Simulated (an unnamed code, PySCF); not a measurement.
bromine atom (Br), doublet. Base run: CASSCF(3,5)/cc-pVDZ in PySCF.

The PySCF input:
```python
from pyscf import gto, scf, mcscf
import numpy

mol = gto.Mole()
mol.atom = '''
    Br    0.000000    0.000000    0.000000
'''
mol.basis = 'cc-pvdz'
mol.charge = 0
mol.spin = 1
mol.verbose = 3
mol.build()

mf = scf.ROHF(mol)
mf.kernel()
mc = mcscf.CASSCF(mf, 5, 3)
mc.fix_spin_(ss=0.75)
mc.kernel()
occ = numpy.linalg.eigvalsh(mc.fcisolver.make_rdm1(mc.ci, mc.ncas, mc.nelecas))[::-1]
ss = mc.fcisolver.spin_square(mc.ci, mc.ncas, mc.nelecas)[0]
print('natural occupations', occ.round(4), ' <S^2>', round(ss, 4))
```

Programs used: unnamed code, PySCF; a row that names a program was run with it.

Variants of this job, named by their change:

| change | ΔE vs base (mEh) | natural occupations | <S^2> of the state |
|---|---|---|---|
| base | 0.000 | 1.98 1.00 0.01 0.01 0.00 | 0.75 |
| active space = 9 electrons, 7 orbitals | (withheld) | (withheld) | 0.75 |
| orbitals = fixed (CASCI); correction = SC-NEVPT2 | -97.290 | 2.00 1.00 0.00 0.00 0.00 | 0.75 |
| active space = 9 electrons, 9 orbitals | (withheld) | (withheld) | 0.75 |
| correction = SC-NEVPT2 | -97.435 | 1.98 1.00 0.01 0.01 0.00 | 0.75 |
| solver = newton | 7.952 | 1.99 1.00 0.01 0.00 0.00 | 0.75 |
| fix_spin_ = off | 0.000 | 1.98 1.00 0.01 0.01 0.00 | 0.75 |
| active space = 7 electrons, 5 orbitals | 8.139 | 2.00 2.00 1.99 1.00 0.01 | 0.75 |
| orbitals = fixed (CASCI) | (withheld) | 2.00 1.00 0.00 0.00 0.00 | 0.75 |
| code = unnamed | 0.000 | - | - |
| active space = 3 electrons, 3 orbitals | 18.410 | 2.00 1.00 0.00 | 0.75 |

Task: Fill in the missing entries.

Result: 
- active space = 9 electrons, 7 orbitals, ΔE vs base (mEh): -7.010
- active space = 9 electrons, 7 orbitals, natural occupations: 2.00 2.00 1.99 1.99 1.00 0.01 0.01
- active space = 9 electrons, 9 orbitals, ΔE vs base (mEh): -40.495
- active space = 9 electrons, 9 orbitals, natural occupations: 2.00 1.99 1.98 1.98 1.00 0.01 0.01 0.01 0.01
- orbitals = fixed (CASCI), ΔE vs base (mEh): 13.563

Active orbitals are taken around the Fermi level unless the row says otherwise; CASSCF can end in different local minima, and two programs can end on different orbitals. State-averaged rows give the lowest state.

Open shells are given as the SCF converged; they aren't shown to be the lowest states, and a large step between rows can be another state.
